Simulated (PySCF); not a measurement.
Species: CH10OSi3.
Atom-mapped SMILES: `[CH3:1][SiH2:2][O:3][SiH2:4][SiH3:5]` (hydrogens: H6, H7, H8 on C1; H9, H10 on Si2; H11, H12 on Si4; H13, H14, H15 on Si5)

Geometry (PBE0-D3(BJ)/def2-SVP, Å), atoms numbered from 1 in this order:
```
atom  x, y, z in Å
C1    -2.6600   -0.0507   -0.5163
Si2   -1.3832    0.3630    0.7829
O3    -0.0858   -0.6745    0.6768
Si4    1.1942   -1.1211   -0.2826
Si5    2.7487    0.6342   -0.4114
H6    -3.5396    0.6051   -0.4170
H7    -2.2530    0.0763   -1.5314
H8    -2.9968   -1.0936   -0.4090
H9    -1.9570    0.2173    2.1517
H10   -0.9005    1.7696    0.6071
H11    0.7178   -1.4731   -1.6600
H12    1.8266   -2.3348    0.3136
H13    3.2303    1.0027    0.9558
H14    3.9232    0.2234   -1.2436
H15    2.1211    1.8411   -1.0348
```

Linear response at PBE0/def2-SVPD (PySCF, frozen core in the response, non-relativistic).

Static isotropic polarisability: 100.23 au (14.85 Å³), principal values 89.7, 96.4, 114.6 au.

Q: What is the polarisability at 1064 nm and at the sodium D line?

A: 101.29 au at 1064 nm (+1.0 %), 103.77 au at 589.3 nm (+3.5 %). The rise at 589.3 nm is 3.36 times that at 1064 nm; a pure ω² law gives 3.26. The lowest singlet lies at 202 nm, shorter than both wavelengths.

Q: What is the isotropic C6 coefficient between two such molecules, C6 = (3/π)∫α(iω)² dω?

A: 3477 au (Eh·bohr⁶) by a ten-point quadrature over imaginary frequencies, which is 2080 eV·Å⁶ or 200 J·nm⁶/mol.

Q: Which effective excitation energy ω̄ makes London's formula C6 = (3/4)α²ω̄ exact here?

A: ω̄ = 4·C6/(3α²) = 0.461 Eh = 12.6 eV. A one-pole form α(ω) = α/(1 − ω²/ω̄²) fitted to the 1064 nm value gives 11.4 eV.

Q: What three-body coefficient follows from the one-pole estimate C9 = (3/4)·α·C6?

A: 261000 au. This is an estimate from the two numbers above, not a computed integral.

Q: How anisotropic is the static polarisability, by Δα² = ½[(α1 − α2)² + (α2 − α3)² + (α3 − α1)²]?

A: Δα = 22.3 au, or 0.22 of the isotropic value.

Q: The lowest 6 singlets have (eV, f): 6.13, 0.009; 6.90, 0.002; 7.04, 0.023; 7.10, 0.009; 7.43, 0.255; 7.47, 0.040. What share of the static polarisability do they carry in the sum over states α = Σ f/ω²?

A: 4.63 au, 4.6 % of α; the largest term, 3.41 au, is that of the state at 7.43 eV. Their oscillator strengths add up to 0.34. Higher states carry the rest.

Q: How many electrons N does the Slater–Kirkwood formula C6 = (3/4)·√N·α^(3/2) need to give this C6?

A: N = (4·C6/3)²/α³ = 21.3; the species has 66 electrons in all.

Q: What molar refraction at the D line follows from R = (4π/3)·N_A·α′, with α′ the polarisability volume?

A: α′ = 15.38 Å³ gives R = 38.79 cm³/mol, for isolated, non-vibrating species.

Q: What n − 1 at the D line would an ideal gas of it have at 273.15 K and 1 atm (2.6868 × 10¹⁹ cm⁻³), by n − 1 = 2π·N·α′?

A: 25.96 × 10⁻⁴, a formal value whether or not that pressure can be reached.

The run took 41 s wall on an Arm Neoverse N1 with one thread, no GPU, shared host with 64 logical CPUs at a one-minute load of 26, and the process peaked at 0.76 GiB of memory. This is the whole response run at PBE0/def2-SVPD, SCF included.

One conformer stands for the species.
